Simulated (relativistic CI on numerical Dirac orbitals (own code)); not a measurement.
Radial Dirac CI calculation of At3+.

Command:

```sh
python run_levels.py task.json out
```

Input:

```
atom At  Z=85  charge=3  electrons=82
nucleus A=210  rms_radius_fm=5.5391
hamiltonian dirac-coulomb  breit=on  qed=on  c_scale=1
orbitals kli  potential=per-configuration
slater_scale 1
correlation none
mixing on
grid step=0.0125 r_max=64.9
scf mixing=0.4 start=green max_iterations=57 tolerance=0.3 node_fill=0.05
configurations
  [Xe] 4f14 5d10 6s2 6p2
  [Xe] 4f14 5d10 6s 6p3
end
```

Output:

```
SCF 1: [Xe] 4f14 5d10 6s2 6p2
 iter      energy (Ha)   residual   last orbital (Ha)
    1    -22849.415302   3.67e+00     -2.29512
    2    -22902.550843   1.06e+00     -1.53819
    3    -22907.332759   2.76e-01     -1.31113
SCF 2: [Xe] 4f14 5d10 6s 6p3
 iter      energy (Ha)   residual   last orbital (Ha)
    1    -22849.166589   3.65e+00     -2.29512
    2    -22902.020591   1.06e+00     -1.53373
    3    -22906.796185   2.77e-01     -1.30749
orbital energies (Ha): 5s -7.9490  5p1/2 -6.2375  5p3/2 -5.1602  5d3/2 -2.7137  5d5/2 -2.5740  6s -1.8875  6p1/2 -1.4631  6p3/2 -1.3111
configuration averages (Ha): Dirac-Coulomb, Breit, QED
  6s2 6p2                     -22907.332759   28.362052   19.583962
  6s 6p3                      -22906.796186   28.363400   19.581870
levels: no., configuration, term, J, E (cm-1), weight
   1 6s2 6p2                3P   0                0.0  0.81
   2 6s2 6p2                3P   1            26766.2  1.00
   3 6s2 6p2                1D   2            33420.1  0.51
   4 6s2 6p2                3P   2            66284.1  0.51
   5 6s2 6p2                1S   0            82550.9  0.81
   6 6s 6p3                 5S*  2           104250.3  0.79
   7 6s 6p3                 3D*  1           133240.0  0.63
   8 6s 6p3                 3D*  2           140915.5  0.67
   9 6s 6p3                 3D*  3           152746.1  1.00
  10 6s 6p3                 3P*  0           161504.7  1.00
  11 6s 6p3                 3P*  1           167230.4  0.63
  12 6s 6p3                 3P*  2           173475.4  0.36
  13 6s 6p3                 3S*  1           185890.4  0.55
  14 6s 6p3                 1D*  2           202685.9  0.64
lowest total energy -22859.587641 Ha
end: converged
```

Against the reference input this run has: SCF tolerance 0.3. The reference run ends at -22860.191976 Ha with Breit and QED terms. The iteration limit was 57 against 150. This setting is bad on purpose; its numbers may not be properties of the ion.

With so few configurations and no correlation, terms lie too far apart (by 10 to 50 % or more near neutrality), their order can be wrong, and levels of other configurations are missing.
